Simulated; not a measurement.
Here is a job for the program.
Input:
```yaml
crystal:
  periodic: [false, false, false]
  atoms:
    - {symbol: C, position_ang: [0.00052334, 0.46021569, 0.46078947]}
    - {symbol: F, position_ang: [-0.00116407, -0.45465534, -0.50735425]}
    - {symbol: H, position_ang: [-0.95081668, 0.65452567, 0.91257266]}
    - {symbol: H, position_ang: [0.95815328, 0.67607827, 0.88887881]}
basis:
  gaussian:
    orbitals: cc-pVDZ
magnetization: {spin_polarized: true, initial_magnetization: 1}
correlation: {method: ccsd_t}
```

Problem. What does this run give for the T1 diagnostic, coupled-cluster correlation energy (without the perturbative part), SCF-reference <S^2>, number of basis functions?

Solution. 
```
Quantity                                                                Result
------------------------------------------------------------------  ----------
T1 diagnostic                                                            0.015
coupled-cluster correlation energy (without the perturbative part)  -0.3242 Eh
SCF-reference <S^2>                                                      0.761
number of basis functions                                                   38
```
